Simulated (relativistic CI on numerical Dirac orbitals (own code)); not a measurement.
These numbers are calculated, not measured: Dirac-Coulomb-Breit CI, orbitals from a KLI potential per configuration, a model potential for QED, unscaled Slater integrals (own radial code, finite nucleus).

Configurations in the expansion (outside the closed core [Ar] 3d10): 4s²4p⁶4d⁸, 4s²4p⁶4d⁷4f, 4s²4p⁵4d⁹, 4s²4p⁵4d⁸4f, 4s4p⁶4d⁹, 4s4p⁶4d⁸4f, 4s²4p⁶4d⁷5s, 4s²4p⁶4d⁶4f5s, 4s²4p⁶4d⁷5p, 4s²4p⁵4d⁸5s, 4s²4p⁶4d⁷5f, 4s²4p⁶4d⁶5s5p, 4p⁶4d⁹4f, 4s²4p⁶4d⁷6p, 4s4p⁶4d⁸5p, 4p⁶4d⁹5p, 4p⁶4d¹⁰, 4p⁵4d¹⁰4f, 4p⁶4d⁹5s, 4p⁵4d¹⁰5s, 4p⁵4d⁹4f5s. Double excitations out of closed p, d and f shells are left out; levels of such configurations are missing from the list, as are those of other unlisted configurations, and high levels can miss mixing partners.

At this charge energies of transitions that change n are usually good to better than 1 %, and those within a shell (Δn = 0) to a few per cent.

Outline of the computed level scheme of Sg LXIII. Lowest level of each configuration: 4s²4p⁶4d⁸ ³F4 at 0.000 eV; 4s²4p⁶4d⁷4f ³G°4 at 345.635 eV; 4s²4p⁵4d⁹ ³F°4 at 428.554 eV.

Some strong electric-dipole decays among the lowest 45 levels: 4s²4p⁶4d⁷4f ³G°5 → 4s²4p⁶4d⁸ ³F4 (1.1e+12 s⁻¹); 4s²4p⁶4d⁷4f ³F°3 → 4s²4p⁶4d⁸ ¹D2 (1.1e+12 s⁻¹); 4s²4p⁵4d⁹ ¹D°2 → 4s²4p⁶4d⁸ ¹D2 (8.3e+11 s⁻¹); 4s²4p⁵4d⁹ ³F°4 → 4s²4p⁶4d⁸ ³F4 (5.5e+11 s⁻¹); 4s²4p⁶4d⁷4f ³D°1 → 4s²4p⁶4d⁸ ¹S0 (5.4e+11 s⁻¹); 4s²4p⁶4d⁷4f ³D°1 → 4s²4p⁶4d⁸ ¹D2 (4.3e+11 s⁻¹); 4s²4p⁶4d⁷4f ³P°1 → 4s²4p⁶4d⁸ ¹D2 (3.9e+11 s⁻¹); 4s²4p⁶4d⁷4f ³F°4 → 4s²4p⁶4d⁸ ³F4 (3.4e+11 s⁻¹).

LS names give the leading component of a level, which can be under half, so a name can repeat, a term be missing and a line seem to break the LS rules.

Time and hardware: the calculation behind this needed 2 s (wall time) on one thread of Intel Xeon 6975P-C (Granite Rapids). The host was shared, so the time is rough.
